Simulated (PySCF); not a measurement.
H$_{4}$Al$_{2}$Br$_{4}$N$_{2}$, singlet, geometry from GFN2-xTB (such geometries of metal compounds can be far from the true shape).

Here is a job for PySCF.
```python
from pyscf import gto, scf, dft

mol = gto.M(
    atom='''
Al    1.393883   -0.039333   -0.060678
Al   -1.393342    0.039513    0.071941
N     0.039428    1.401616   -0.004653
H     0.018257    2.023036   -0.819040
H     0.095636    2.028416    0.803997
Br    2.515344   -0.036563    1.885186
Br    2.284729   -0.099354   -2.121161
N    -0.037552   -1.400994    0.043703
H    -0.093564   -2.048019   -0.748797
H    -0.015061   -2.001685    0.873533
Br   -2.323188    0.100311    2.115409
Br   -2.477612    0.035365   -1.894563
''',
    basis='sto-3g',
    charge=0,
    spin=0,
    verbose=4,
)

mf = dft.RKS(mol)
mf.xc = 'blyp'
mf = mf.density_fit(auxbasis='def2-universal-jkfit')
mf.kernel()
```

Q: Give the HOMO energy at the level DF-BLYP/STO-3G in PySCF.

A: -3.32 eV

Q: Estimate the Mulliken (on the basis functions themselves) charges in atom order that DF-BLYP/STO-3G returns for this input.

A: Al1 0.80, Al2 0.80, N3 -0.58, H4 0.20, H5 0.20, Br6 -0.31, Br7 -0.31, N8 -0.58, H9 0.20, H10 0.20, Br11 -0.31, Br12 -0.31

Q: Predict the HOMO-LUMO gap from DF-BLYP/STO-3G.

A: 6.51 eV

Q: Give the nuclear repulsion energy at the level DF-BLYP/STO-3G.

A: 2013.8629 Eh

Q: Roughly what does it cost on one core?

A: around 11 core-seconds (rough).
